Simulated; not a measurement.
Reaction (formal exchange of groups at the Si–C bond): `C[SiH2]CB(F)F` + `C1=NCO1` → `C[SiH2]C1N=CO1` + `CB(F)F`

Calculated with an electronic-structure code (gas phase, PBE0-D4/def2-TZVP geometries, no zero-point term in ΔE). CCSD(T)/CBS is the MP2 limit (def2-TZVPP, def2-QZVPP) plus CCSD(T) − MP2 in def2-TZVPP, frozen cores. Functionals use def2-TZVPP. B3LYP here is the variant with VWN-RPA as its local correlation; programs differ in this. One conformer a species, not always the lowest.

```tsv
level	ΔE (kJ/mol)	difference from CCSD(T)/CBS
PBE-D4	10.4	-1.4
r2SCAN-D4	12.6	0.8
PBE0-D4	13.9	2.1
ωB97X-V	12.9	1.1
B2PLYP	10.6	-1.2
PBE	10.8	-1.0
r2SCAN	12.7	0.9
PBE0	14.2	2.4
B3LYP	10.3	-1.5
SCS-MP2/def2-TZVPP	12.7	0.9
CCSD(T)/def2-TZVPP	13.1	1.3
HF/def2-QZVPP	18.0	6.2
MP2/def2-QZVPP	11.4	-0.4
SCS-MP2/def2-QZVPP	12.0	0.2
HF/CBS(def2)	18.0	6.2
CCSD/CBS(def2)	13.2	1.4
CCSD(T)/CBS	11.8	0
```

Largest T1 diagnostic among the species: 0.015.

In def2-TZVPP, CCSD(T) changes the Hartree–Fock value by −4.8 kJ/mol (the triples alone add −1.4 kJ/mol) and MP2 changes it by −5.8 kJ/mol. From PBE to PBE0 (25 % exact exchange), in def2-TZVPP and without D4, ΔE moves by +3.4 kJ/mol.

CCSD(T)/CBS has its own doubt, a few kJ/mol and more with outer-core shells, so smaller differences from it don't rank the levels.

Wall-clock times of runs on species here (7 to 13 atoms): PBE0-D4/def2-TZVPP single point (4 runs), 1.1 to 6.5 s each on 2 to 4 threads, plus one NVIDIA H100 GPU for one of the runs; PBE0-D4/def2-TZVP vibrational analysis (3 runs), 33 s to 9.8 min each on 2 to 4 threads. They ran on various AMD EPYC and Arm Neoverse processors (where recorded). Some hosts and some GPUs were shared, and the program was a development build.
